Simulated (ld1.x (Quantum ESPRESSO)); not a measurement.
Transferability test, TM potential for Np (Z = 93)

- Element: neptunium
- Generator: ld1.x (Quantum ESPRESSO) 7.5
- Type: norm-conserving Troullier–Martins (Kleinman–Bylander form)
- Functional: PBE
- Relativity: scalar-relativistic
- Frozen core: [Xe] 4f14 5d10 6s2
- Valence charge: 13
- Reference configuration: 5f4 6p6 6d1 7s2 7p0
- Partial waves: 7s (bound): rc 2.60 bohr; 6p (bound): rc 2.60 bohr; 5f (bound): rc 1.05 bohr; 6d (bound): rc 2.60 bohr
- Local potential: the d channel
- Core correction: none

Energies are relative to the spin-unpolarised reference configuration 5f4 6p6 6d1 7s2 7p0; without spin polarisation the order of configurations can differ from experiment.

```tsv
valence configuration	charge	ΔE all-electron (eV)	error AE − PS (meV)
5f4 6p6 6d1 7s1 7p0	+1	6.817	-22
5f4 6p6 6d1 7s0 7p0	+2	19.071	-5.0
5f4 6p5 6d1 7s2 7p0	+1	28.421	-352
5f4 6p6 6d0 7s2 7p1	0	1.559	+12
5f4 6p6 6d2 7s0 7p0	+1	8.466	-16
```

Task: What are ΔE and the potential's error for 5f4 6p6 6d1 7s1.5 7p0?

Result: ΔE = 2.765 eV all-electron; the error (AE − PS) is -8.8 meV.

Task: What are ΔE and the potential's error for 5f4 6p6 6d0 7s0 7p0?

Result: ΔE = 37.419 eV all-electron; the error (AE − PS) is +19 meV.

Levels in the configuration 5f4 6p6 6d0 7s2 7p1:

| level | all-electron (eV) | pseudo (eV) |
| --- | --- | --- |
| 5f | -6.749 | -6.956 |
| 6p | -26.435 | -26.588 |
| 7s | -5.587 | -5.576 |
| 7p | -1.956 | -2.013 |

ld1.x printed “convergence not achieved” for 1 of the counted tests; its residual had stalled under 1e-8, short of the target of 1e-14.

Note: ghost state, extra bound levels that the all-electron valence spectrum of the same l lacks: s at -6.0 eV. A true bound ghost makes a file unfit for plane-wave use.

Time and hardware: the run behind this took 2.8 s of wall time on one thread (processor not recorded).
